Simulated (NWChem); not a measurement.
|  | SMILES | formula | geometry optimised at |
|---|---|---|---|
| A | OC[SiH2]O | CH6O2Si | PBE0/def2-SVP |
| B | C[O][Sn][NH2] | CH5NOSn, singlet | PBE-D3(BJ)/def2-SVP |
| C | O[Si](O)(O)F | SiH3O3F | PBE0/def2-SVP |
| D | [OH][MoH4][OH] | MoH6O2 | PBE0/def2-SVP |

Question: Rank by dipole moment, lowest first, as NWChem gives it at PBE0/def2-SVP; def2 core potentials past Kr. Flexible species stand in one conformer each, which need not be the lowest.

Answer: C (0.47 D), D (0.89 D), B (2.22 D), A (3.08 D)
